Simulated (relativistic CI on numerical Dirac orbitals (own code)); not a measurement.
One change at a time: Sg⁹⁸⁺

Base calculation: Dirac-Coulomb-Breit CI, separate exchange-only KLI orbitals for each configuration, QED by a radiative potential, unscaled Slater integrals.

Configurations in the expansion (outside the closed core 1s2): 2s2 2p4, 2s 2p5, 2p6, 2s2 2p3 3s, 2s2 2p3 3p, 2s2 2p3 3d, 2p5 3s, 2p5 3p, 2s 2p4 3s, 2p5 3d, 2s 2p4 3p, 2s2 2p3 4s, 2s2 2p3 4p, 2s 2p4 3d, 2s2 2p3 4d, 2s2 2p2 3s2, 2s2 2p3 4f, 2s2 2p2 3s 3p, 2s2 2p3 5s, 2s2 2p2 3s 3d, 2s2 2p3 5p, 2s2 2p2 3p2, 2s2 2p3 5d, 2s2 2p3 5f, 2s2 2p3 5g, 2s2 2p2 3p 3d, 2s 2p3 3s2, 2s2 2p2 3d2, 2s 2p4 4s, 2s 2p4 4p, 2s 2p3 3s 3p, 2s 2p4 4d, 2s 2p4 4f, 2s 2p3 3s 3d, 2s 2p3 3p2, 2s 2p3 3p 3d. Levels of other configurations are missing.

Variants: (1) valence Slater integrals scaled by 0.9; (2) QED terms removed. Shifts of the energy above 2s2 2p4 3P_2, in eV, for the lowest level and the first level of each name with at least 55 % of one term (blank where a level changes its place among those of its configuration and J or its character, or is not in the variant):

```csv
Level,Base,Δ(1),Δ(2)
2s2 2p4 3P_2,0.0,0.0,0.0
2s2 2p4 1S_0,108.2,-7.9,+0.1
2s2 2p4 3P_1,8188.6,+2.0,+5.3
2s2 2p4 1D_2,8200.9,-1.7,+5.3
2s 2p5 3P°_2,8915.9,+4.1,+64.6
2s 2p5 1P°_1,9065.3,-9.4,+64.7
2s2 2p4 3P_0,16488.7,-0.9,+11.2
2s 2p5 3P°_0,17147.3,+4.6,+70.1
2s 2p5 3P°_1,17190.4,-2.0,+70.1
2p6 1S_0,18049.3,-2.0,+129.1
2s2 2p3 3p 3P_0,19833.9,-9.0,+12.4
2s2 2p3 3d 3P°_0,19954.2,-2.1,+17.7
2s2 2p3 3s 3D°_3,25345.0,-0.1,0.0
2s2 2p3 3s 3S°_1,25349.3,+2.7,0.0
2s2 2p3 3s 1D°_2,25363.2,-1.4,0.0
2s2 2p3 3s 3P°_0,25454.0,-6.1,+0.2
2s2 2p3 3s 3P°_1,25455.9,-7.0,+0.1
2s2 2p3 3p 3D_1,25654.2,-3.8,+17.5
2s 2p4 3s 5P_3,25959.6,+9.1,+59.6
2s 2p4 3s 3P_2,26017.5,+3.7,+59.2
2s 2p4 3s 3S_1,26152.7,-6.5,+59.7
2s 2p4 3s 1S_0,26228.9,-13.7,+59.0
```

At this charge energies of transitions that change n are usually good to better than 1 %, and those within a shell (Δn = 0) to a few per cent.

Ionisation energy from the two ground configurations alone: base 35536.8 eV; QED terms removed 35554.7 eV. The NIST ASD value (theoretical) is 35600 eV.

LS names give the leading component of a level, which can be under half, so a name can repeat, a term be missing and a line seem to break the LS rules.

Cost: 3 timed runs behind this took 1.6 to 5 s of wall time each, on one thread (processor not recorded).
